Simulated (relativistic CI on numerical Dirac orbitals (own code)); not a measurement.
# Electric-dipole transitions in Cm⁶⁸⁺

Method of calculation: Dirac-Coulomb-Breit CI, separate exchange-only KLI orbitals for each configuration, a model potential for QED, unscaled Slater integrals (own radial code, finite nucleus).

Configuration list (outside the closed core [Ne]): 3s²3p⁶3d¹⁰, 3s²3p⁶3d⁹4s, 3s²3p⁶3d⁹4p, 3s²3p⁶3d⁹4d, 3s²3p⁵3d¹⁰4s, 3s²3p⁶3d⁹4f, 3s²3p⁵3d¹⁰4p, 3s²3p⁶3d⁸4s², 3s²3p⁶3d⁸4s4p, 3s²3p⁵3d¹⁰4d, 3s²3p⁶3d⁹5s, 3s²3p⁶3d⁸4s4d, 3s²3p⁶3d⁸4p², 3s²3p⁵3d¹⁰4f, 3s3p⁶3d¹⁰4s, 3s²3p⁵3d⁹4s². Levels of other configurations are missing.

| λ vac (Å) | Lower | Upper | A (s⁻¹) | E lower (eV) | E upper (eV) |
| --- | --- | --- | --- | --- | --- |
| 2.6861 | 3s²3p⁶3d¹⁰ ¹S0 [1] | 3s²3p⁵3d¹⁰4d ¹P°1 [70] | 4.16e+14 | 0.00 | 4615.73 |
| 2.8688 | 3s²3p⁶3d¹⁰ ¹S0 [1] | 3s²3p⁶3d⁹4f ¹P°1 [62] | 1.32e+15 | 0.00 | 4321.84 |
| 3.0103 | 3s²3p⁶3d¹⁰ ¹S0 [1] | 3s²3p⁶3d⁹4f ¹P°1 [51] | 8.95e+14 | 0.00 | 4118.60 |
| 3.3037 | 3s²3p⁶3d⁹4s ³D3 [2] | 3s²3p⁵3d⁹4s² ³F°4 [182] | 6.31e+13 | 2954.15 | 6707.01 |
| 7.2263 | 3s²3p⁶3d⁹4s ³D2 [7] | 3s²3p⁵3d¹⁰4s ³P°1 [81] | 4.35e+13 | 3187.07 | 4902.80 |
| 7.2325 | 3s²3p⁶3d⁹4p ³F°2 [8] | 3s²3p⁵3d¹⁰4p ³D1 [82] | 4.41e+13 | 3341.55 | 5055.82 |
| 8.0712 | 3s²3p⁶3d⁹4p ³F°4 [10] | 3s²3p⁶3d⁹5s ³D3 [83] | 2.31e+13 | 3523.55 | 5059.67 |
| 15.776 | 3s²3p⁶3d⁹4p ³P°2 [4] | 3s²3p⁵3d¹⁰4p ³P1 [30] | 6.59e+12 | 3110.88 | 3896.80 |
| 15.799 | 3s²3p⁶3d⁹4p ³F°3 [5] | 3s²3p⁵3d¹⁰4p ³D2 [31] | 5.13e+12 | 3112.17 | 3896.94 |
| 15.836 | 3s²3p⁶3d⁹4s ³D3 [2] | 3s²3p⁵3d¹⁰4s ³P°2 [14] | 4.79e+12 | 2954.15 | 3737.10 |
| 19.366 | 3s²3p⁶3d⁹4p ³P°2 [4] | 3s²3p⁶3d⁹4d ³F3 [20] | 2.71e+12 | 3110.88 | 3751.11 |
| 19.405 | 3s²3p⁶3d⁹4p ³F°3 [5] | 3s²3p⁶3d⁹4d ³F3 [20] | 3.49e+12 | 3112.17 | 3751.11 |
| 19.488 | 3s²3p⁶3d⁹4p ³P°2 [4] | 3s²3p⁶3d⁹4d ³D2 [18] | 4.64e+12 | 3110.88 | 3747.09 |
| 19.563 | 3s²3p⁶3d⁹4p ³F°2 [8] | 3s²3p⁶3d⁹4d ³G3 [32] | 6.07e+12 | 3341.55 | 3975.32 |
| 19.578 | 3s²3p⁵3d¹⁰4p ³D2 [31] | 3s²3p⁵3d¹⁰4d ³F°3 [66] | 6.13e+12 | 3896.94 | 4530.24 |
| 19.588 | 3s²3p⁶3d⁹4p ³F°3 [5] | 3s²3p⁶3d⁹4d ³G4 [17] | 6.02e+12 | 3112.17 | 3745.14 |
| 19.787 | 3s²3p⁶3d⁹4p ³P°2 [4] | 3s²3p⁶3d⁹4d ³P1 [15] | 4.82e+12 | 3110.88 | 3737.48 |
| 21.487 | 3s²3p⁶3d⁹4s ³D3 [2] | 3s²3p⁶3d⁹4p ³D°3 [13] | 2.75e+12 | 2954.15 | 3531.16 |
| 21.545 | 3s²3p⁶3d⁹4s ³D2 [7] | 3s²3p⁶3d⁹4p ³D°2 [23] | 2.64e+12 | 3187.07 | 3762.53 |
| 21.596 | 3s²3p⁶3d⁹4s ¹D2 [3] | 3s²3p⁶3d⁹4p ³D°3 [13] | 2.12e+12 | 2957.07 | 3531.16 |
| 21.614 | 3s²3p⁶3d⁹4s ³D1 [6] | 3s²3p⁶3d⁹4p ³P°1 [22] | 4.07e+12 | 3185.43 | 3759.06 |
| 21.729 | 3s²3p⁶3d⁹4s ¹D2 [3] | 3s²3p⁶3d⁹4p ¹P°1 [12] | 4.35e+12 | 2957.07 | 3527.66 |
| 21.737 | 3s²3p⁵3d¹⁰4s ³P°2 [14] | 3s²3p⁵3d¹⁰4p ³D3 [55] | 4.33e+12 | 3737.10 | 4307.48 |
| 21.760 | 3s²3p⁶3d⁹4s ³D2 [7] | 3s²3p⁶3d⁹4p ³F°3 [21] | 4.75e+12 | 3187.07 | 3756.85 |
| 21.775 | 3s²3p⁶3d⁹4s ³D3 [2] | 3s²3p⁶3d⁹4p ³F°4 [10] | 4.72e+12 | 2954.15 | 3523.55 |
| 21.794 | 3s²3p⁶3d⁹4s ¹D2 [3] | 3s²3p⁶3d⁹4p ¹D°2 [11] | 3.65e+12 | 2957.07 | 3525.96 |
| 40.108 | 3s²3p⁶3d⁹4d ³G4 [17] | 3s²3p⁶3d⁹4f ³H°5 [38] | 6.32e+11 | 3745.14 | 4054.26 |
| 40.727 | 3s²3p⁶3d⁹4p ³D°3 [13] | 3s²3p⁶3d⁹4d ³F4 [28] | 6.59e+11 | 3531.16 | 3835.59 |
| 40.869 | 3s²3p⁶3d⁹4p ³F°3 [21] | 3s²3p⁶3d⁹4d ³G4 [41] | 8.77e+11 | 3756.85 | 4060.23 |
| 40.901 | 3s²3p⁶3d⁹4p ³F°4 [10] | 3s²3p⁶3d⁹4d ³G5 [25] | 8.67e+11 | 3523.55 | 3826.68 |

Terms are leading LS components. Brackets give the number of a level in order of energy, since labels repeat. The list gives strong lines, with weight on those to low levels, without lines whose two gauges differ by over a factor of 2.5, among the lowest 200 of 455 levels, so that lines to higher ones, which can be the strongest, are missing. Levels whose partners in the same complex of configurations lie outside the list can be far off, and so can their lines. Rates are taken at the computed energies, electric ones in the length gauge.

At this charge energies of transitions that change n are usually good to better than 1 %, and those within a shell (Δn = 0) to a few per cent.

LS names give the leading component of a level, which can be under half, so a name can repeat, a term be missing and a line seem to break the LS rules.

The run behind this took 1.9 s of wall time on one thread (processor not recorded).
